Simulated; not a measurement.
Consider the redistribution: `C=N[SiH](O)[GaH2]` + `CC[SeH]` → `C[SiH](O)[GaH2]` + `C=NC[SeH]`.

Isolated molecules relaxed with PBE0-D4/def2-TZVP; ΔE leaves out vibrations. CCSD(T)/CBS adds triple-zeta CCSD(T) − MP2 to the extrapolated MP2 energy (def2 sets, frozen cores). Functionals use def2-TZVPP. For Ga, Se outer-core shells are correlated without core-valence functions, which leaves a few kJ/mol of doubt a bond. Scalar relativity is left out up to krypton. One conformer a species, not always the lowest.

```
             level  ΔE (kcal/mol)  difference from CCSD(T)/CBS
            PBE-D4           12.5                         -2.2
           BLYP-D4           13.8                         -0.9
         r2SCAN-D4           13.8                         -0.9
        r2SCANh-D4           14.0                         -0.7
        r2SCAN0-D4           14.3                         -0.4
           ωB97X-V           14.1                         -0.6
           ωB97M-V           14.4                         -0.3
          PBE-QIDH           14.3                         -0.4
           LC-ωPBE           13.6                         -1.1
RPA@PBE/def2-TZVPP           14.3                         -0.4
      MP2/def2-SVP           13.8                         -0.9
     CCSD/def2-SVP           13.5                         -1.2
     HF/def2-TZVPP           16.8                          2.1
SCS-MP2/def2-QZVPP           15.3                          0.6
      HF/CBS(def2)           16.9                          2.2
    CCSD/CBS(def2)           15.1                          0.4
       CCSD(T)/CBS           14.7                            0
```

Largest T1 diagnostic among the species: 0.014.

Leaving LDA and LC-ωPBE aside and taking each functional with its dispersion term where it has one, the values, not all of them listed here, spread over 3.0 kcal/mol, from PBE-D4 to BHLYP-D4. In def2-TZVPP, CCSD(T) changes the Hartree–Fock value by −2.4 kcal/mol (the triples alone add −0.4 kcal/mol) and MP2 changes it by −2.0 kcal/mol.

CCSD(T)/CBS has its own doubt, a few kJ/mol and more with outer-core shells, so smaller differences from it don't rank the levels.

Wall times of runs on species here (9 to 11 atoms): BLYP-D4/def2-TZVPP single point (4 runs), 1.2 to 4 s each on 2 to 4 threads; LC-wPBE/def2-TZVPP single point (3 runs), 1.8 to 5.5 s each on 2 to 4 threads; B97M-V/def2-TZVPP single point (4 runs), 4.1 to 20 s each on 2 to 4 threads; PBE0-D4/def2-TZVP vibrational analysis (4 runs), 75 s to 4.6 min each on 2 to 4 threads, plus one NVIDIA H100 GPU for one of the runs. They ran on AMD EPYC 7R13 or Arm Neoverse V1 (where recorded). Some hosts and some GPUs were shared, and the program was a development build.
